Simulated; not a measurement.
`CCB(S)O[SiH3]` + `N[SiH2]F` → `F[SiH2]N[SiH3]` + `CCB(O)S`  (ligand exchange at the Si–O bond)

Isolated molecules relaxed with PBE0-D4/def2-TZVP; ΔE leaves out vibrations. CBS: MP2 limit from def2 TZ/QZ plus the TZ coupled-cluster correction, frozen cores. This one scheme is used for every species. Functionals use def2-TZVPP. B3LYP here is the variant with VWN-RPA as its local correlation; programs differ in this. One conformer a species, not always the lowest.

```csv
level,ΔE (kJ/mol)
PBE-D4,28.7
B3LYP-D4,37.5
ωB97X-V,33.5
ωB97M-V,33.1
MP2/def2-TZVPP,33.7
CCSD(T)/def2-TZVPP,33.0
HF/def2-QZVPP,42.2
MP2/CBS(def2),34.7
```

What does CCSD(T)/CBS give? (An estimate is asked.)

The calculation gave: +34.0 kJ/mol. The listed levels differ from it by -5.3, 3.5, -0.5, -0.9, -0.3, -1.0, 8.2, 0.7 kJ/mol.

Largest T1 diagnostic among the species: 0.012.

In def2-TZVPP, CCSD(T) changes the Hartree–Fock value by −8.5 kJ/mol (the triples alone add −1.0 kJ/mol) and MP2 changes it by −7.8 kJ/mol.

CCSD(T)/CBS has its own doubt, a few kJ/mol and more with outer-core shells, so smaller differences from it don't rank the levels.

Wall-clock times of runs on species here: PBE0-D4/def2-TZVP vibrational analysis (3 runs), 43 s to 3 min each. They ran on 2 to 4 threads of AMD EPYC 7R13 or Arm Neoverse V1 (where recorded), plus one NVIDIA H100 GPU for one of the runs. Some shared hosts and GPUs; development build.
